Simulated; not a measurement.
input.yaml

```yaml
crystal:
  periodic: [false, false, false]
  atoms:
    - { symbol: B, position_ang: [0.0, 0.0, 0.0] }
    - { symbol: H, position_ang: [0.0, 0.0, 1.54] }
    - { symbol: Cl, position_ang: [1.6108, 0.0, -0.93] }
    - { symbol: Cl, position_ang: [-1.6108, 0.0, -0.93] }
    - { symbol: "N", position_ang: [0.0773, -1.7539, 0.5833] }
    - { symbol: H, position_ang: [-0.441, -2.5119, 0.0539] }
    - { symbol: H, position_ang: [0.64, -2.0009, 1.4471] }
    - { symbol: H, position_ang: [0.0395, -0.8969, 1.5631] }
basis:
  gaussian: { orbitals: def2-SVP }
hamiltonian:
  xc: hf
relax:
  f_tol: 0.15
  max_steps: 25
  restrain:
    - { distance: [0, 4], at: 1.55, k: 30.0 }
    - { distance: [7, 1], at: 0.66, k: 30.0 }
    - { distance: [0, 1], at: 2.39, k: 30.0 }
    - { distance: [7, 4], at: 2.26, k: 30.0 }
```

Launched with:

```bash
$ dft run input.yaml --threads 1 --pin off --max-ram 2048MiB --backend cpu --events-out ev --progress --plain --runs-dir out
```

Hardware: 1 thread of Arm Neoverse V2, with other jobs on the host.

Task: Roughly how long does this run take, and how much memory?

Result: 14 s, with a peak of 0.15 GiB, for 10 ionic steps.
